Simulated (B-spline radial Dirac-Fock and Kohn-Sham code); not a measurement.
**U⁷⁷⁺: scattering cross sections and density moments**

System: U⁷⁷⁺, configuration [Ne] 3s2 3p3.

Input of the calculation (task.json; shells as n, l, electrons):

```json
{"items": [{
  "Z": 92,
  "q": 77,
  "cfg": [[1, 0, 2], [2, 0, 2], [2, 1, 6], [3, 0, 2], [3, 1, 3]],
  "A": 238,
  "rrms": 5.8571,
  "do": ["scatter"],
  "s": [0.0, 0.05, 0.1, 0.15, 0.2, 0.25, 0.3, 0.35, 0.4, 0.45, 0.5, 0.6, 0.7, 0.8, 0.9, 1.0, 1.1, 1.2, 1.4, 1.6, 1.8, 2.0, 2.5, 3.0, 3.5, 4.0, 5.0, 6.0],
  "pz": [0, 0.1, 0.14, 0.2, 0.28, 0.39, 0.55, 0.77, 1.1, 1.5, 2.1, 3.0, 4.2, 5.9, 8.4, 12.0, 17.0, 23.0, 33.0, 46.0, 64.0],
  "hv_scatter": [1000, 2000, 10000, 20000, 30000, 100000, 200000, 1000000]
}]}
```

Run with: `python xray_run.py task.json out`

Calculated with a B-spline atomic structure program, using relativistic Hartree-Fock (Dirac-Fock) wave functions, averaged over the configuration.

```
Sum of ⟨r⟩                          : 1.141 bohr
Sum of ⟨r²⟩                         : 0.1385 bohr²
Sum of ⟨1/r⟩                        : 518.52 per bohr
Langevin diamagnetic susceptibility : -0.110 × 10⁻⁶ cm³/mol
Lamb shielding (α²/3)Σ⟨1/r⟩         : 9204 ppm
```

Coherent scattering is the Thomson cross section weighted by f₀², without anomalous dispersion; incoherent scattering is Klein-Nishina weighted by S. The Lamb formula is the non-relativistic shielding expression. Electron correlation is left out. A dash stands where the photon energy is too low for the approximation behind that column; near and below the binding energies the other columns are rough too.

```
hν (keV)  coherent (b)  incoherent (b)  incoherent per electron (b)
       1         149.6               –                            –
       2         149.4               –                            –
      10         143.3               –                            –
      20         127.2               –                            –
      30         107.4               –                            –
     100         35.32           3.825                        0.255
     200         12.81           4.374                        0.292
    1000        0.7698           3.007                        0.200
```

Incoherent scattering overtakes coherent scattering between 200 and 1000 keV.
